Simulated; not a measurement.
Two members of one family (Series SiHMe2X), computed with an electronic-structure code in the gas phase. The two geometries come from different levels. Binding counts from free atoms in the multiplicity of their measured ground term, without zero-point energy. The structures are stationary points that may keep the symmetry of their start.

First: SiHMe2(nBu) (singlet, charge 0, PBE-D4/def2-SVP geometry).

Cartesian coordinates in Å:
```
Si -0.750 0.130 1.569
H -1.077 -1.304 1.929
C 0.150 0.939 3.025
H 1.093 0.405 3.263
H -0.478 0.937 3.939
H 0.408 1.995 2.794
C -2.367 1.049 1.205
H -3.032 1.054 2.093
H -2.926 0.578 0.371
H -2.167 2.105 0.927
C 0.376 0.123 0.037
C -0.224 -0.542 -1.212
C 0.677 -0.507 -2.458
C 1.990 -1.281 -2.314
H 0.652 1.180 -0.188
H 1.327 -0.375 0.329
H -0.477 -1.602 -0.979
H -1.191 -0.054 -1.461
H 0.104 -0.915 -3.321
H 0.896 0.554 -2.717
H 2.578 -1.261 -3.254
H 2.635 -0.860 -1.515
H 1.804 -2.347 -2.060
```

```tsv
level	HOMO (eV)	LUMO (eV)	gap (eV)	binding per atom (eV)
PBE-D4/def2-SVP	-6.63	0.75	7.38	4.06
PBE-D4/def2-TZVP	-6.67	0.24	6.91	4.03
PBE-D4/def2-TZVPD	-6.69	-0.35	6.34	4.03
r2SCAN-D4/def2-TZVP	-6.92	0.92	7.84	3.99
PBE0-D4/def2-TZVPD	-7.93	0.28	8.21	4.00
```

Second: SiHMe2(SiMe3) (singlet, charge 0, r2SCAN-D4/def2-SVP geometry).

```xyz
23

Si   -0.0844   -1.3413    0.5701
H     1.1196   -2.2427    0.6065
C    -0.6798   -1.0714    2.3473
H    -0.9558   -2.0271    2.8238
H    -1.5669   -0.4165    2.3692
H     0.1011   -0.6010    2.9663
C    -1.4391   -2.2040   -0.4319
H    -1.1070   -2.4125   -1.4619
H    -2.3451   -1.5773   -0.4917
H    -1.7258   -3.1642    0.0280
Si    0.5077    0.7079   -0.4272
C     1.0787    0.4278   -2.2077
C    -1.0039    1.8480   -0.4382
C     1.8956    1.5370    0.5532
H     1.3527    1.3838   -2.6865
H     0.2862   -0.0349   -2.8180
H     1.9612   -0.2318   -2.2484
H    -1.8395    1.4076   -1.0061
H    -1.3646    2.0520    0.5840
H    -0.7585    2.8176   -0.9043
H     1.5941    1.7318    1.5949
H     2.8009    0.9071    0.5795
H     2.1728    2.5040    0.0992
```

Q: What does the change do? Estimate second minus first.

A: 
```csv
level,Δ HOMO (eV),Δ LUMO (eV),Δ gap (eV),Δ binding per atom (eV)
PBE-D4/def2-SVP,0.78,-0.48,-1.26,-0.15
PBE-D4/def2-TZVP,0.77,-0.40,-1.17,-0.13
PBE-D4/def2-TZVPD,0.76,-0.20,-0.97,-0.13
r2SCAN-D4/def2-TZVP,0.80,-0.69,-1.49,-0.11
PBE0-D4/def2-TZVPD,0.91,-0.18,-1.08,-0.12
```

Time and hardware: 23 timed runs behind this (inputs of 23 atoms) needed 2.2 s to 2.4 min of wall time each (median 20 s), on 4 threads of Arm Neoverse V2 or Intel Xeon at 2.5 GHz. Of these: PBE-D4/def2-SVP single point (3 runs), 2.2 to 12 s each; PBE0-D4/def2-TZVP single point (2 runs), 7.5 to 20 s each; PBE-D4/def2-TZVPD single point (3 runs), 7.5 to 21 s each; r2SCAN-D4/def2-SVP relaxation, 34 s; r2SCAN-D4/def2-TZVP single point (4 runs), 8.5 s to 1.7 min each; PBE-D4/def2-SVP relaxation, 52 s. Launch command of the longest: `dft run in.yaml --threads 4 --pin off --events-out ev --progress --plain --max-ram 8704MiB`. Each time covers all that its run computed. The hosts were shared, and the program was a development build.
